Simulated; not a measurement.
Coulomb parameter of the 5f shell of the protactinium ion Pa2+ in the model configuration [Rn] 5f1 6d1 7p1, as a second difference U = [E(n + 1) + E(n - 1) - 2 E(n)] / (1)^2 with all orbitals relaxed. "Bare": the charge of the atom changes with n. "Screened": the 7p shell takes up the change at fixed total charge, which measures U(5f,5f) + U(7p,7p) - 2 U(5f,7p). All-electron calculation, Dirac Kohn-Sham, BLYP, spin-unpolarised, spherical densities, point nucleus; open shells are shared between the two j in proportion to 2j + 1. Program: a radial shooting solver on a logarithmic mesh with Libxc functionals.

case            configuration  E - E(n) (eV)
start        [Rn] 5f1 6d1 7p1          0.000
bare +1      [Rn] 5f2 6d1 7p1        -14.654
bare -1          [Rn] 6d1 7p1         27.010
screened +1      [Rn] 5f2 6d1         -6.599
screened -1      [Rn] 6d1 7p2         11.210

U(bare) = 12.356 eV, U(screened by 7p) = 4.611 eV.

Run times: 5 timed runs behind this took 0.21 to 0.23 s of wall time each (median 0.23 s), on one thread (processor not recorded).
